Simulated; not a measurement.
`BC(=C)S[SiH2]F` + `C#CO` → `C#CO[SiH2]F` + `BC(=C)S`  (ligand exchange at the Si–S bond)

Computed with an electronic-structure code on PBE0-D4/def2-TZVP structures; ΔE is electronic, products minus reactants. CBS: MP2 limit from def2 TZ/QZ plus the TZ coupled-cluster correction, frozen cores. This one scheme is used for every species. Functionals use def2-TZVPP. Each species was taken in one conformer, which may not be the lowest.

`BC(=C)S[SiH2]F`:

Cartesian coordinates in Å:
```
B 0.663 1.284 -0.071
C 0.026 0.272 0.898
C -0.248 0.671 2.150
S -0.245 -1.442 0.504
Si -0.340 -1.446 -1.609
F 1.091 -1.467 -2.317
H 0.724 2.425 0.279
H 1.107 0.964 -1.132
H -0.073 1.704 2.430
H -0.629 0.003 2.918
H -1.016 -2.717 -1.949
H -1.061 -0.251 -2.101
```

`C#CO`:

```xyz
5

C    -0.476   -0.967   -0.278
C    -0.048    0.137   -0.097
O     0.373    1.361    0.040
H    -0.853   -1.948   -0.433
H     1.004    1.416    0.767
```

`C#CO[SiH2]F`:

```xyz
8

C    -0.927   -1.865   -0.955
C    -0.251   -1.203   -0.219
O     0.484   -0.501    0.582
Si    0.505    1.165    0.512
F     1.521    1.583    1.650
H    -1.521   -2.464   -1.600
H    -0.836    1.688    0.829
H     1.026    1.596   -0.799
```

`BC(=C)S`:

Cartesian coordinates in Å:
```
B 0.192 0.526 1.122
C -0.137 -0.076 -0.254
C 0.790 -0.835 -0.864
S -1.689 0.207 -1.037
H 1.263 0.294 1.600
H -0.592 1.211 1.714
H 0.641 -1.297 -1.836
H 1.742 -1.005 -0.376
H -2.210 0.974 -0.069
```

Question: Is it downhill or uphill in electronic energy at CCSD(T)/CBS, and by how much? (Best estimate.)

Answer: Computed: Downhill: ΔE = -10.9 kcal/mol.

Question: What do these levels give: r2SCAN, HF/def2-QZVPP, MP2/def2-QZVPP, HF/CBS(def2), MP2/CBS(def2), CCSD/CBS(def2)? (Estimate.)

Answer: The calculation gave: r2SCAN -10.3, HF/def2-QZVPP -16.4, MP2/def2-QZVPP -11.0, HF/CBS(def2) -16.5, MP2/CBS(def2) -10.6, CCSD/CBS(def2) -11.8 kcal/mol.

Largest T1 diagnostic among the species: 0.013.

From PBE to PBE0 (25 % exact exchange), in def2-TZVPP and without D4, ΔE moves by −0.8 kcal/mol. The D4 term adds +1.7 kcal/mol with B3LYP and +0.9 kcal/mol with PBE0; it sums over pairs of atoms, weighted by their polarisabilities, and B3LYP, whose exchange is more repulsive, gets the larger term.

B3LYP here is the variant with VWN-RPA as its local correlation; programs differ in this.

Wall times of runs on species here (5 to 12 atoms): PBE0-D4/def2-TZVPP single point (4 runs), 0.45 to 11 s each on 2 to 4 threads; PBE0-D4/def2-TZVP relaxation (4 runs), 3.5 s to 2.6 min each on 2 to 4 threads; CCSD(T)/def2-QZVPP single point, 33 s on 4 threads; MP2/def2-QZVPP single point (3 runs), 18 to 58 s each on 2 to 4 threads; PBE0-D4/def2-TZVP vibrational analysis (3 runs), 10 s to 4.3 min each on 2 to 4 threads; CCSD(T)/def2-TZVPP single point (4 runs), 2.7 s to 5.2 min each on 2 to 4 threads. They ran on Arm Neoverse V2 or Intel Xeon at 2.5 GHz. The hosts were shared, and the program was a development build.
